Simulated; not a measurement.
All-electron atom: Np58+ in [Ar] 3d9.75 4s2 4p5 5s0.25 (fractional occupations, a model configuration). All-electron calculation, scalar-relativistic Kohn-Sham, HCTH/407, spin-polarised, spherical densities, point nucleus; open shells are filled with parallel spins first (spin-orbit coupling, left out, can overturn this in heavy ions). Program: a radial shooting solver on a logarithmic mesh with Libxc functionals.

Local quantities along the radius. ELF = 1/(1 + alpha^2) is the electron localisation function; alpha = (tau - tau_W)/tau_unif compares the Pauli kinetic energy density with that of the uniform gas (summed over spins); -r V(r) is the screened charge that the Kohn-Sham potential of spin up presents (atomic units); s = |grad rho|/(2 (3 pi^2)^(1/3) rho^(4/3)) is the reduced gradient; r v_xc is r times the local exchange-correlation potential of spin up (hartree bohr). tau is taken from the large components.

r (bohr),ELF,alpha,-r V(r),s,r v_xc
0.001142,1.000,0.02203,92.39,0.8891,-0.1355
0.001475,0.999,0.02552,92.21,0.7982,-0.1652
0.00189,0.999,0.03039,91.98,0.7335,-0.2000
0.002422,0.999,0.03761,91.70,0.6889,-0.2403
0.003129,0.998,0.04929,91.32,0.6620,-0.2868
0.004009,0.995,0.06798,90.87,0.6538,-0.3355
0.005179,0.990,0.1021,90.28,0.6630,-0.3876
0.006637,0.974,0.1647,89.57,0.6882,-0.4361
0.008505,0.923,0.2896,88.70,0.7236,-0.4771
0.01099,0.766,0.5534,87.60,0.7490,-0.5041
0.01408,0.501,0.9970,86.31,0.7079,-0.5160
0.01819,0.340,1.392,84.76,0.5379,-0.5582
0.0233,0.407,1.207,83.02,0.3434,-0.6580
0.02986,0.622,0.7788,80.99,0.2869,-0.7674
0.03858,0.756,0.5688,78.61,0.3616,-0.8777
0.04943,0.688,0.6732,76.05,0.4776,-0.9404
0.06386,0.404,1.214,73.18,0.4904,-0.9362
0.08183,0.351,1.361,70.33,0.2694,-1.025
0.1049,0.638,0.7530,67.51,0.2212,-1.176
0.1355,0.767,0.5506,64.86,0.4195,-1.286
0.1736,0.527,0.9481,62.68,0.6874,-1.172
0.2242,0.231,1.826,60.96,0.5786,-1.005
0.2873,0.622,0.7797,60.00,0.5159,-1.131
0.3682,0.742,0.5895,59.31,1.091,-1.053
0.4756,0.231,1.825,58.58,2.384,-0.5330
0.6095,0.055,4.149,58.24,4.730,-0.2311
0.7873,0.070,3.637,58.53,12.69,-0.5340
1.009,0.048,4.458,58.27,54.88,-0.2699

On this mesh the ELF has minima near r = 0.018, 0.072, 0.22 bohr, which separate the shells, and maxima near 0.039 (0.76), 0.14 (0.77), 0.33 (0.77).

The run behind this needed 0.26 s of wall time on one thread (processor not recorded).
